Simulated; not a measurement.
System: Li2Cl2 (charge 0, singlet). SMILES: [Cl-].[Cl-].[Li+].[Li+]
Structure (B3LYP-D3(BJ)/def2-TZVP minimum search):
```
Li
Cl 1 2.1942
Li 2 2.1942 1 71.55
Cl 3 2.1942 2 108.45 1 0.00
```
Charge 0, spin multiplicity 1.

Wanted: vertical triplet-singlet gap (E(triplet) - E(singlet); each state is the SCF solution reached for its spin), in kcal/mol. Cores are frozen in the correlated levels unless marked. Open shells are spin-unrestricted. Spin-orbit coupling is left out. Non-relativistic. CBS(X,Y): correlation extrapolated as X^-3; Hartree-Fock from the larger set. [CCSD(T)-MP2]/basis is that difference in the basis named. The program attaches cautions to a run behind MP2/def2-TZVPPD: other roots. The program attaches cautions to a run behind SCS-MP2/def2-TZVPPD: other roots. The program attaches cautions to a run behind CCSD(T)/def2-SVPD: other roots. The program attaches cautions to a run behind CCSD(T)/def2-TZVPPD: other roots. The program attaches cautions to a run behind RI-MP2/CBS(def2-TZVPPD,def2-QZVPPD)+[CCSD(T)-MP2]/def2-TZVPPD: other roots.

```tsv
level	program	vertical triplet-singlet gap (kcal/mol)
HF/def2-QZVPPD	unnamed code	140.2
PBE/def2-TZVPD	unnamed code	130.2
BHLYP/def2-TZVPD	unnamed code	151.6
CAM-B3LYP/def2-TZVPD	unnamed code	151.3
MP2/def2-TZVPPD	unnamed code	159.9
RI-MP2/def2-TZVPPD	unnamed code	159.9
SCS-MP2/def2-TZVPPD	unnamed code	159.5
CCSD(T)/def2-SVPD	unnamed code	155.3
CCSD(T)/def2-TZVPPD	unnamed code	155.6
RI-MP2/CBS(def2-TZVPPD,def2-QZVPPD)+[CCSD(T)-MP2]/def2-TZVPPD	unnamed code	159.3
```
